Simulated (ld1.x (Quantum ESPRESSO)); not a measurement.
## Building the PAW potential for Pu (Wu–Cohen, scalar-relativistic).

* Element: plutonium (Pu)
* Generator: ld1.x (Quantum ESPRESSO) 7.5
* Type: PAW
* Functional: Wu–Cohen
* Relativity: scalar-relativistic
* Frozen core: [Xe] 4f14 5d10
* Valence charge: 16
* Reference configuration: 5f6 6s2 6p6 6d0 7s2 7p0
* Partial waves: 6s (bound): rcut 2.75, rcutus 2.90 bohr; 7s (bound): rcut 2.75, rcutus 2.90 bohr; 6p (bound): rcut 2.40, rcutus 2.95 bohr; 7p (bound, empty): rcut 2.40, rcutus 2.95 bohr; 6d (bound, empty): rcut 3.50, rcutus 4.40 bohr; 6d channel at 0.45 Ry: rcut 3.50, rcutus 4.40 bohr; 5f (bound): rcut 1.20, rcutus 1.35 bohr; 5f channel at 3.8 Ry: rcut 1.20, rcutus 1.35 bohr
* Local potential: all-electron potential smoothed inside 2.70 bohr (lloc = -1)
* Core correction: Bessel-smoothed model core inside 0.60 bohr
* Augmentation charge: BESSEL, radius 1.00 bohr

All-electron outer shells of the reference configuration (Wu–Cohen, scalar-relativistic, ld1.x):

```tsv
shell	level (eV)	outermost node (bohr)	outermost maximum (bohr)
5p	-222.99	0.39	0.67
5d	-105.95	0.41	0.76
6s	-49.05	0.75	1.29
6p	-22.40	0.85	1.56
7s	-3.88	1.69	3.47
5f	-1.98	0.42	0.99
6d	-1.34	1.03	2.48
7p	-0.91	2.18	5.05
```

Q: Does the generator finish with these settings?

A: Yes, a potential is produced and its reference levels are reproduced.

Q: Is the overlap operator S = 1 + Σ q|β⟩⟨β| positive definite (Bessel basis up to 400 Ry)?

A: No: its lowest eigenvalue is -3.534, in the d channel, so the generalised eigenproblem breaks down once the basis is large enough.

Test run stopped at test 1 of 7 (negative rho).

The ghost test of this file was not conclusive. Its overlap operator is not positive definite in a basis up to 400 Ry (lowest eigenvalue p -0.39, d -3.53), so the file is unfit for use: the generalised eigenproblem breaks down once the basis is large enough, and its test numbers describe a broken file.

The run behind this took 2.2 s on one thread (processor not recorded).
